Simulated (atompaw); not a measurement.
**How hard is this americium (Am) PAW (atompaw) potential?**

Am (Z = 95), PAW, made with atompaw 4.2.0.5 (PBE, scalar-relativistic). Core [Xe] 4f14 5d10, reference 5f7 6s2 6p6 6d0 7s1 7p0 (charge +1). Waves: 6s (bound): rc 2.45 bohr; 7s (bound): rc 1.90 bohr; 6p (bound): rc 2.55 bohr; 7p (bound, empty): rc 3.00 bohr; 6d (bound, empty): rc 3.00 bohr; 6d channel at 0.1 Ry: rc 3.00 bohr; 5f (bound): rc 3.00 bohr; 5f channel at 0.45 Ry: rc 3.00 bohr. Local part: troulliermartins scheme with l = 4 at 1 Ry, radius 2.25 bohr. Core correction: smooth core density matched at 3.00 bohr. Augmentation charge: sinc compensation charge, radius 2.25 bohr; PAW radius 3.00 bohr; waves and projectors: custom polynom2 7 10 vanderbiltortho.

The pseudo-atom Hamiltonian at the reference potential is diagonalised in spherical Bessel functions j_l(qr) that vanish at 20 bohr, with q² up to the cutoff. All-electron valence levels (Ry): 6s -4.2013, 7s -0.6640, 6p -2.1459, 7p -0.3736, 6d -0.4945, 5f -0.6472.

Task: How do the lowest levels (Ry) of each channel move with the cutoff, and are there ghosts?

Result:

```
cutoff (Ry)     s #1     s #2     s #3     s #4     p #1     p #2     d #1     f #1     f #2  Σ f·Δε (mRy)
          8  -4.1842  -0.6647  -0.2064  -0.0588  -2.0818  -0.3720  -0.4837  -0.6315  -0.0755         529.7
         12  -4.1987  -0.6663  -0.2068  -0.0590  -2.1330  -0.3733  -0.4929  -0.6393  -0.0755         140.8
         15  -4.1998  -1.1864  -0.6619  -0.2065  -2.1400  -0.3733  -0.4934  -0.6450  -0.0755          55.9
         21  -4.2002  -3.6017  -0.6639  -0.2065  -2.1415  -0.3735  -0.4941  -0.6459  -0.0755          38.1
         30  -4.2007  -4.1011  -0.6640  -0.2065  -2.1445  -0.3735  -0.4943  -0.6469  -0.0755          12.3
         40  -4.2011  -4.1392  -0.6640  -0.2065  -2.1454  -0.3735  -0.4945  -0.6470  -0.0755           5.0
         45  -4.2011  -4.1396  -0.6640  -0.2065  -2.1455  -0.3736  -0.4945  -0.6471  -0.0755           3.6
         55  -4.2012  -4.1397  -0.6640  -0.2065  -2.1457  -0.3736  -0.4945  -0.6472  -0.0755           2.1
         70  -4.2012  -4.1403  -0.6640  -0.2065  -2.1458  -0.3736  -0.4945  -0.6472  -0.0755           1.1
         80  -4.2013  -4.1408  -0.6640  -0.2065  -2.1459  -0.3736  -0.4945  -0.6472  -0.0755           0.5
        100  -4.2013  -4.1409  -0.6640  -0.2065  -2.1459  -0.3736  -0.4945  -0.6472  -0.0755           0.3
        400  -4.2013  -4.1410  -0.6640  -0.2065  -2.1459  -0.3736  -0.4945  -0.6472  -0.0755           0.0
```

Result: ghost state, extra bound levels that the all-electron valence spectrum of the same l lacks: s at -56.3 eV (a true bound ghost makes a file unfit for plane-wave use); 10 mRy is reached at 35 Ry and 1 mRy at 80 Ry.

The atompaw run behind this needed 16 s (wall time) on one thread (processor not recorded).
